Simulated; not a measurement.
Isoelectronic series with 7 electrons, all held in the configuration [He] 2s2 2p3, which need not be the ground one along the series. All-electron calculation, scalar-relativistic Kohn-Sham, PBEsol, spin-polarised, spherical densities, point nucleus; open shells are filled with parallel spins first (spin-orbit coupling, left out, can overturn this in heavy ions). Program: a radial shooting solver on a logarithmic mesh with Libxc functionals. Total energies (hartree) and orbital eigenvalues (eV) (* marks an orbital that is empty in some or all of the ions):

ion     E (hartree)   2p down*      2p up    2s down      2s up
Nb34+   -2611.31692  -4454.713  -4511.998  -4681.154  -4728.093
Pd39+   -3330.12712  -5797.979  -5863.183  -6096.746  -6150.259
Sb44+   -4144.44719  -7325.240  -7398.424  -7719.903  -7780.157
Ba49+    -5058.2098  -9040.092  -9121.325  -9561.560  -9628.749
Pm54+    -6076.0877  -10946.58  -11035.94  -11634.87  -11709.21
Dy59+    -7203.6406  -13049.23  -13146.81  -13955.66  -14037.41
Lu64+    -8447.5100  -15353.05  -15458.94  -16543.07  -16632.53
Os69+    -9815.6827  -17863.56  -17977.87  -19420.40  -19517.89
Tl74+   -11317.8530  -20586.83  -20709.69  -22616.30  -22722.19
Rn79+   -12965.9338  -23529.52  -23661.07  -26166.39  -26281.12
Pa84+   -14774.7978  -26698.87  -26839.27  -30115.75  -30239.80
Cm89+   -16763.3895  -30102.77  -30252.23  -34522.53  -34656.44
Md94+   -18956.4654  -33749.79  -33908.52  -39463.72  -39608.13
Sg99+   -21387.4615  -37649.13  -37817.41  -45044.60  -45200.24
Rg104+  -24103.5400  -41810.65  -41988.84  -51415.60  -51583.28
Lv109+  -27175.2782  -46244.70  -46433.27  -58804.49  -58985.17

Cost: 16 timed runs behind this took 0.07 to 0.09 s of wall time each (median 0.08 s), on one thread (processor not recorded).
